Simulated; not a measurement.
An input meant for BeMe(CN) (C₂H₃BeN) (charge 0, singlet; atoms displaced at random, 0.08 Å in each coordinate).

```yaml
crystal:
  periodic: [false, false, false]
  atoms:
    - {symbol: Be, position_ang: [0.147966, -0.006896, -1.293513]}
    - {symbol: C, position_ang: [0.079249, 0.221985, 2.646168]}
    - {symbol: H, position_ang: [1.707961, 1.639058, 3.083497]}
    - {symbol: H, position_ang: [0.598082, -2.268169, 3.106170]}
    - {symbol: H, position_ang: [-1.972646, 0.734979, 3.379606]}
    - {symbol: C, position_ang: [0.109440, -0.221175, -4.690456]}
    - {symbol: N, position_ang: [0.145676, 0.558103, -7.448582]}
basis:
  gaussian: {orbitals: STO-3G}
hamiltonian: {xc: {name: B2GP-PLYP}}
scf: {lower_state_search: off}
output: {forces: true}
```

```sh
$ dft run in.yaml --threads 4 --pin off --events-out ev --progress --plain --max-ram 3916MiB
```

Output, abridged:

```
Functional definition: B2GP-PLYP
281 factors; integrals over basis functions are off by at most 5.4e-5 eV
mean field evaluation 1: about -3876.0314 eV, gradient 4.2e1 eV
mean field evaluation 2: about -3876.0498 eV, gradient 4.2e1 eV
mean field evaluation 4: about -3826.1449 eV, gradient 2.7e1 eV
mean field evaluation 8: about -3883.5886 eV, gradient 2.8e1 eV
mean field evaluation 16: about -3907.6832 eV, gradient 4.1e0 eV
mean field evaluation 32: about -3908.0541 eV, gradient 1.2e-2 eV
mean field -3908.05410396 eV, -143.6183393463 hartree, gradient 4.7e-6 eV, S^2 0.000000; 0 other end points of the search recorded, 0 dependent functions left out; unrestricted orbitals would lower it
3 core orbitals not correlated: weight in the atoms' cores, before any rotation towards them, 1.000 or more for the frozen orbitals, at most 0.000 for the correlated occupied ones
reference -3908.05423676 eV, -143.6183442265 hartree; 10, 10 occupied and 10, 10 virtual orbitals, 281 factors
second order -36.64870904 eV of doubles, -0.00000000 eV of singles
Total energy: -3921.24777201 eV, -144.1031977042 hartree
Atom 0 at     0.147966    -0.006896    -1.293513 Å, force     0.015692    -0.421191    -0.130053 eV/Å
Atom 1 at     0.079249     0.221985     2.646168 Å, force    -2.754466    15.430540     1.096734 eV/Å
Atom 2 at     1.707961     1.639058     3.083497 Å, force    -6.817259    -3.545295    -0.569840 eV/Å
Atom 3 at     0.598082    -2.268169     3.106170 Å, force     2.305371   -11.818405     2.562234 eV/Å
Atom 4 at    -1.972646     0.734979     3.379606 Å, force     7.248475    -0.102251    -1.521033 eV/Å
Atom 5 at     0.109440    -0.221175    -4.690456 Å, force    -0.038434    -1.079025     5.859430 eV/Å
Atom 6 at     0.145676     0.558103    -7.448582 Å, force     0.040621     1.535627    -7.297472 eV/Å
Dipole moment:     0.057796    -0.055875     1.224077 e Å
Checks for a lower state left out: starts, cluster_reference, orbital_swaps, neighbouring_geometries, increment
```

(1) What is wrong with this run?

Results:

(1) The geometry is stretched to more than twice its size. Self-consistency was reached. The result belongs to that input, not to the species as meant. The restricted singlet is unstable: a solution with broken spin symmetry lies lower.

The run behind this (7 atoms in its input) needed 1.3 s on 4 threads of Arm Neoverse V1. The host was shared, and the program was a development build.
